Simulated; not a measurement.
Results of a calculation; reference values are marked as such.
All-electron atom: Kr2+ in [Ar] 3d10 4s2 4p4 (the NIST ground configuration). Code: a radial shooting solver on a logarithmic mesh with Libxc functionals. Model: Dirac Kohn-Sham, PBE, spin-unpolarised, spherical densities, point nucleus; open shells are shared between the two j in proportion to 2j + 1.

Radial electron density D(r) = 4 pi r^2 rho(r):

```
   r/bohr * D(r) (the largest magnitude, 52.7, reaches the edge; | marks zero)
 0.005994 |          *
 0.007805 |               *
  0.01016 |                      *
  0.01323 |                              *
  0.01723 |                                      *
  0.02244 |                                            *
  0.02922 |                                              *
  0.03804 |                                            *
  0.04954 |                                       *
  0.06451 |                                      *
  0.08399 |                                           *
   0.1094 |                                                    *
   0.1424 |                                                      *
   0.1854 |                                            *
   0.2415 |                                *
   0.3144 |                                *
   0.4127 |                                      *
   0.5374 |                                 *
   0.6998 |                   *
   0.9112 |        *
    1.186 |     *
    1.545 |    *
    2.012 |  *
     2.62 |*
    3.411 *
    4.441 *
    5.783 *
```

D(r) has 3 maxima, at r = 0.0292, 0.129, 0.430 bohr, and minima at 0.0605, 0.274 bohr, inside which lie 2.09, 11.05 electrons.

Cost: the run behind this took 0.11 s of wall time on one thread (processor not recorded).
